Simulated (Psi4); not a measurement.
C$_{2}$H$_{4}$N, charge -1, singlet, geometry from GFN2-xTB (a gas-phase anion, which may not be bound at this level). Base run: Psi4 with CCSD(T)/def2-SVP.

Input for Psi4:
```
memory 2 GB

molecule {
-1 1
C     0.00053708   -0.29763305    0.73739135
N     0.02207973    0.89812000   -0.00210434
C    -0.01524667   -0.30069722   -0.73598944
H    -0.91663414   -0.64909318    1.27941084
H    -0.94380325   -0.65436763   -1.25676992
H     0.91065294   -0.69406156    1.25992935
H     0.88348383   -0.69933602   -1.27625141
}

set {
  basis def2-svp
  freeze_core true
}

energy('ccsd(t)')
print_variables()
```

Each row names what was changed in the base input (with any setting that the change needs).

| change | ΔE vs base (kcal/mol) | MP2 correlation (Eh) | basis functions |
|---|---|---|---|
| base | 0.000 | -0.45469 | 62 |
| method = dlpno-mp2 | 27.51 | -0.45449 | 62 |
| method = mp3 | [?] | -0.45456 | 62 |
| method = fno-ccsd(t) | 0.000 | -0.45469 | 62 |
| method = qcisd(t) | -0.270 | -0.45469 | 62 |
| method = ccsd | [?] | -0.45469 | 62 |
| method = mp2 | 27.46 | -0.45456 | 62 |
| method = mp4 | 0.017 | -0.45469 | 62 |

Task: Fill in the missing entries.

Result: 
- method = mp3, ΔE vs base (kcal/mol): 14.23
- method = ccsd, ΔE vs base (kcal/mol): 10.28

A gas-phase anion may not be bound at this level; its values then depend on the basis.
